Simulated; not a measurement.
Born–Oppenheimer molecular dynamics of C3H10OSi (15 atoms, charge 0, multiplicity 1). It starts at the highest image of a converged band. Of that band: Beside the main top the profile has a ripple of under 15 meV (maxima at images 1, 5), which may be a very shallow well or noise. Neighbouring images differ by up to 3.9 eV, so the band resolves the path poorly. A vibrational analysis at the climbing image gives one clearly imaginary mode, 1759i cm⁻¹: a first-order saddle point.

Method: RKS BHLYP-D4/6-31G* in the program.

* ensemble: NVE (velocity Verlet)
* time step: 0.5 fs
* steps asked: 200
* starting velocities drawn for: 100 K
* seed: 4332

First frame:

```xyz
15
Properties=species:S:1:pos:R:3
Si -0.155 0.045 0.036
H 1.380 -0.235 -0.923
O -0.515 -0.145 1.638
C 0.884 -0.584 1.587
H 1.416 -0.452 0.091
C -1.081 -1.190 -0.991
C -0.156 1.844 -0.417
H 0.988 -1.630 1.856
H 1.527 0.051 2.185
H -0.703 -2.191 -0.798
H -0.986 -0.990 -2.054
H -2.134 -1.181 -0.721
H -1.070 2.315 -0.062
H 0.678 2.350 0.062
H -0.074 1.993 -1.490
```

(1) How far do the bonds stretch over the last three quarters of this one trajectory? (Pairs bonded in most of those frames.)

Answers

(1) 
```json
{"bond": "Si1–O3", "mean (Å)": "1.678", "spread (Å)": "0.063", "shortest": "1.58", "longest": "1.78"}
{"bond": "Si1–C4", "mean (Å)": "1.807", "spread (Å)": "0.070", "shortest": "1.70", "longest": "1.90"}
{"bond": "Si1–C6", "mean (Å)": "1.861", "spread (Å)": "0.024", "shortest": "1.82", "longest": "1.89"}
{"bond": "Si1–C7", "mean (Å)": "1.866", "spread (Å)": "0.049", "shortest": "1.79", "longest": "1.94"}
{"bond": "H2–H5", "mean (Å)": "0.740", "spread (Å)": "0.033", "shortest": "0.69", "longest": "0.78"}
{"bond": "O3–C4", "mean (Å)": "1.484", "spread (Å)": "0.021", "shortest": "1.45", "longest": "1.53"}
{"bond": "C4–H8", "mean (Å)": "1.083", "spread (Å)": "0.002", "shortest": "1.08", "longest": "1.09"}
{"bond": "C4–H9", "mean (Å)": "1.083", "spread (Å)": "0.006", "shortest": "1.07", "longest": "1.09"}
{"bond": "C6–H10", "mean (Å)": "1.087", "spread (Å)": "0.007", "shortest": "1.08", "longest": "1.10"}
{"bond": "C6–H11", "mean (Å)": "1.090", "spread (Å)": "0.013", "shortest": "1.07", "longest": "1.11"}
{"bond": "C6–H12", "mean (Å)": "1.089", "spread (Å)": "0.007", "shortest": "1.08", "longest": "1.10"}
{"bond": "C7–H13", "mean (Å)": "1.089", "spread (Å)": "0.014", "shortest": "1.07", "longest": "1.11"}
{"bond": "C7–H14", "mean (Å)": "1.087", "spread (Å)": "0.007", "shortest": "1.08", "longest": "1.10"}
{"bond": "C7–H15", "mean (Å)": "1.089", "spread (Å)": "0.007", "shortest": "1.08", "longest": "1.10"}
```

Mean temperature of the second half: 1116 K. The conserved energy stayed within 0.12 meV per atom of its start (net change 0.047 meV per atom), so the integration is sound. The kinetic energy rose, since the run started high on the potential surface and went downhill. It ends in pieces (C3H8OSi + H2), so much of that is their flight and rotation, not heat. A run of 0.1 ps of so small a system gives no equilibrium averages. The orbitals stay closed-shell, which can raise the energy where a bond breaks towards radicals; this wasn't checked here.

The run took 7.8 min on 2 threads of AMD EPYC 7R43 64-Core Processor (Zen 3) (shared host), peak memory 0.24 GiB.
